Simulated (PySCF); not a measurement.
Isomers of C2H7BO. All species are isolated molecules in the gas phase. One relaxed conformer stands for each flexible species; it need not be the lowest. Strings in code marks are SMILES.

The HOMO–LUMO gap from two functionals at the same geometries (PBE0-D4/def2-TZVP), both in PySCF: PBE-D3(BJ)/def2-TZVP and B3LYP-D3(BJ)/def2-TZVP. B3LYP has the VWN-RPA correlation part, as in Gaussian. 

```
species                                              PBE-D3(BJ)/def2-TZVP (eV)
---------------------------------------------------  -------------------------
`B[C@H](O)C`                                                              3.52
`BCOC`                                                                    3.56
`CB(C)O` (C–B–O–H torsion 2°)                                             6.64
`CBCO` (C–B–C–O torsion -179°, B–C–O–H torsion -1°)                       4.11
`CCBO` (C–C–B–O torsion 0°, C–B–O–H torsion 0°)                           6.16
`CBOC` (C–B–O–C torsion 180°)                                             6.15
```

Problem. What does B3LYP-D3(BJ)/def2-TZVP give for each?

Solution. 
- `B[C@H](O)C`: 5.66
- `BCOC`: 5.69
- `CB(C)O` (C–B–O–H torsion 2°): 8.55
- `CBCO` (C–B–C–O torsion -179°, B–C–O–H torsion -1°): 6.30
- `CCBO` (C–C–B–O torsion 0°, C–B–O–H torsion 0°): 8.17
- `CBOC` (C–B–O–C torsion 180°): 8.17
Over these rows, drawn at random from the members with no instability flagged (it was tested for open shells, ions and some series alone), PBE minus B3LYP-D3(BJ): mean -2.07 eV, from -2.19 eV to -1.91 eV.
